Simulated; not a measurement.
The gradient vanishes at this geometry of [TiOF]+ (point group C∞v).

```xyz
3

Ti     0.0000     0.0000     0.0743
O      0.0000     0.0000     1.6802
F      0.0000     0.0000    -1.7545
```
Charge +1, spin multiplicity 1.

Task: Is this stationary point a minimum or a saddle point for PBE/def2-TZVP, restricted as run? Give the evidence from the Hessian.

Result: Saddle of order 2, 343i, 343i cm⁻¹. Vibrational wavenumbers (cm⁻¹): 343i, 343i, 689, 1056. The lowest imaginary mode moves mainly O2, F3, Ti1. Stepping along it and relaxing lowers the energy by 163.5 kJ/mol: the bonds are kept, in a shape that is bent, 107° (that point against this one: F–Ti 1.73 against 1.83 Å; sorted bond angles differing by up to 73°), and the point group is then Cs (minimum).
